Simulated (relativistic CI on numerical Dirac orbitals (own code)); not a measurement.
## Inner-shell lines of Cf63+

Method of calculation: Dirac-Coulomb-Breit CI, KLI orbitals optimised for each configuration, a model potential for QED, unscaled Slater integrals (own radial code, finite nucleus).

CI space (outside the closed core 1s2 2s2 3s2 3p6 3d10): 2p6 4s2 4p5, 2p5 4s2 4p5 4d, 2p5 4s2 4p5 5s, 2p5 4s2 4p5 5d, 2p5 4s 4p6 4d, 2p5 4s 4p6 5d, 2p5 4s 4p6 5s. Levels of other configurations are missing.

The table holds the strongest lines. The upper levels have an inner-shell vacancy. Auger decay, open to those above the ionisation limit, is not computed, and radiative decays to configurations outside the model are missing too. Absolute energies can be off by a few tenths of a per cent, so close lines can change order. LS names give the leading component, which can be well under half, for lower levels too. Brackets number the levels in order of energy.

```
 E (eV)                        Upper                    Lower   A (s⁻¹)  gA (s⁻¹)
19581.7   2p5 4s2 4p5 4d 4D_3/2 [32]  2p6 4s2 4p5 2P°_1/2 [2]  1.06e+14  4.24e+14
19583.1   2p5 4s2 4p5 4d 4P_1/2 [13]  2p6 4s2 4p5 2P°_3/2 [1]  2.25e+14  4.50e+14
19672.9   2p5 4s2 4p5 4d 2P_1/2 [23]  2p6 4s2 4p5 2P°_3/2 [1]  7.26e+14  1.45e+15
19676.2   2p5 4s2 4p5 4d 2D_5/2 [24]  2p6 4s2 4p5 2P°_3/2 [1]  1.93e+15  1.16e+16
19682.5   2p5 4s2 4p5 4d 2P_3/2 [25]  2p6 4s2 4p5 2P°_3/2 [1]  1.90e+15  7.59e+15
19682.8   2p5 4s2 4p5 4d 2P_1/2 [43]  2p6 4s2 4p5 2P°_1/2 [2]  2.09e+15  4.19e+15
19686.7   2p5 4s2 4p5 4d 2D_3/2 [44]  2p6 4s2 4p5 2P°_1/2 [2]  2.05e+15  8.21e+15
19699.6   2p5 4s2 4p5 4d 2D_5/2 [27]  2p6 4s2 4p5 2P°_3/2 [1]  7.02e+13  4.21e+14
19700.3   2p5 4s2 4p5 4d 2P_3/2 [28]  2p6 4s2 4p5 2P°_3/2 [1]  1.16e+14  4.65e+14
19700.7   2p5 4s2 4p5 4d 2S_1/2 [29]  2p6 4s2 4p5 2P°_3/2 [1]  1.24e+15  2.47e+15
21257.5   2p5 4s2 4p5 5d 2D_5/2 [81]  2p6 4s2 4p5 2P°_3/2 [1]  9.24e+13  5.54e+14
21258.5   2p5 4s2 4p5 5d 2P_3/2 [82]  2p6 4s2 4p5 2P°_3/2 [1]  9.99e+13  4.00e+14
21259.2   2p5 4s2 4p5 5s 2P_1/2 [84]  2p6 4s2 4p5 2P°_3/2 [1]  2.19e+14  4.38e+14
21262.9   2p5 4s2 4p5 5d 2D_5/2 [89]  2p6 4s2 4p5 2P°_3/2 [1]  2.23e+14  1.34e+15
21265.0   2p5 4s2 4p5 5d 2P_3/2 [90]  2p6 4s2 4p5 2P°_3/2 [1]  2.45e+14  9.78e+14
21265.5   2p5 4s2 4p5 5d 2S_1/2 [91]  2p6 4s2 4p5 2P°_3/2 [1]  3.93e+14  7.86e+14
21270.8   2p5 4s2 4p5 5d 2P_1/2 [94]  2p6 4s2 4p5 2P°_3/2 [1]  3.03e+14  6.05e+14
21273.9   2p5 4s2 4p5 5d 2D_5/2 [95]  2p6 4s2 4p5 2P°_3/2 [1]  5.34e+14  3.21e+15
21274.4   2p5 4s2 4p5 5d 2P_3/2 [96]  2p6 4s2 4p5 2P°_3/2 [1]  5.88e+14  2.35e+15
21279.1  2p5 4s2 4p5 5d 2P_1/2 [115]  2p6 4s2 4p5 2P°_1/2 [2]  9.40e+14  1.88e+15
21279.9  2p5 4s2 4p5 5d 2D_3/2 [116]  2p6 4s2 4p5 2P°_1/2 [2]  9.34e+14  3.74e+15
21281.7   2p5 4s2 4p5 5d 2D_5/2 [97]  2p6 4s2 4p5 2P°_3/2 [1]  8.49e+13  5.09e+14
24784.6  2p5 4s2 4p5 4d 4D_1/2 [132]  2p6 4s2 4p5 2P°_3/2 [1]  2.13e+14  4.26e+14
24797.4  2p5 4s2 4p5 4d 4P_1/2 [136]  2p6 4s2 4p5 2P°_3/2 [1]  1.29e+15  2.57e+15
24802.1  2p5 4s2 4p5 4d 2D_5/2 [137]  2p6 4s2 4p5 2P°_3/2 [1]  1.50e+15  8.99e+15
24803.2  2p5 4s2 4p5 4d 2P_3/2 [138]  2p6 4s2 4p5 2P°_3/2 [1]  1.45e+15  5.79e+15
24806.6  2p5 4s2 4p5 4d 2D_3/2 [148]  2p6 4s2 4p5 2P°_1/2 [2]  1.49e+15  5.97e+15
24826.1  2p5 4s2 4p5 4d 2P_1/2 [149]  2p6 4s2 4p5 2P°_1/2 [2]  1.51e+15  3.03e+15
26442.7  2p5 4s2 4p5 5d 4P_1/2 [170]  2p6 4s2 4p5 2P°_3/2 [1]  5.86e+14  1.17e+15
26443.1  2p5 4s2 4p5 5d 4F_5/2 [171]  2p6 4s2 4p5 2P°_3/2 [1]  1.55e+14  9.28e+14
26445.1  2p5 4s2 4p5 5d 2D_5/2 [172]  2p6 4s2 4p5 2P°_3/2 [1]  5.43e+14  3.26e+15
26446.4  2p5 4s2 4p5 5d 2D_3/2 [189]  2p6 4s2 4p5 2P°_1/2 [2]  4.29e+14  1.72e+15
26446.8  2p5 4s2 4p5 5d 2P_3/2 [173]  2p6 4s2 4p5 2P°_3/2 [1]  6.35e+14  2.54e+15
26448.7  2p5 4s2 4p5 5d 2P_1/2 [190]  2p6 4s2 4p5 2P°_1/2 [2]  7.04e+14  1.41e+15
26466.1  2p5 4s2 4p5 5d 2D_3/2 [191]  2p6 4s2 4p5 2P°_1/2 [2]  2.68e+14  1.07e+15
```

The calculation behind this took 0.8 s on one thread (processor not recorded).
